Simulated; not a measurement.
Species: neutral hydrogen. Configuration: 2p1 (not the ground configuration). Calculated with a radial shooting solver on a logarithmic mesh with Libxc functionals: non-relativistic Kohn-Sham, PBE, spin-unpolarised, spherical densities, point nucleus; without spin polarisation the odd electron is poorly described.

X-ray form factor f0, the Fourier transform of the density (f0(0) = 1):

sin(theta)/lambda (1/angstrom),f0 (electrons)
0.05,0.555
0.1,0.104
0.15,-0.007
0.2,-0.013
0.25,-0.007
0.3,-0.004
0.4,-0.001
0.5,0.000
0.6,0.000
0.8,0.000
1,0.000
1.25,0.000
1.5,0.000
2,0.000

Timing: the calculation behind this took 0.03 s of wall time on one thread (processor not recorded).
